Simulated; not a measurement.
Results at the PBE0-D4/def2-TZVP geometry: size of the dipole moment (ωB97M-V/def2-TZVPP) 1.64 D; HOMO energy (PBE0/def2-TZVPP) -8.08 eV; HOMO–LUMO gap (ωB97M-V/def2-TZVPP) 12.73 eV.

Each molecule was computed in one conformer, which needn't be the lowest.

(1) Which molecule gave them?
A. `N#[C][Ge]([C]#N)([C]#N)[C]#N`
B. `[OH][Ge]([OH])([OH])[SiH3]`
C. `C[O][GeH]([F])[Cl]`
D. `C[O][GeH]([OH])[O]C`

Results:

(1) D. The others give `N#[C][Ge]([C]#N)([C]#N)[C]#N`: 0.00, -11.38, 13.09; `[OH][Ge]([OH])([OH])[SiH3]`: 0.44, -8.12, 11.99; `C[O][GeH]([F])[Cl]`: 2.79, -8.69, 12.81.

Wall times of runs on species here: PBE0-D4/def2-TZVP vibrational analysis (2 runs), 93 s to 2.7 min each. They ran on 2 to 4 threads of AMD EPYC 7R13 or Arm Neoverse V1, plus one NVIDIA H100 GPU for one of the runs. Shared hosts and GPUs; development build.
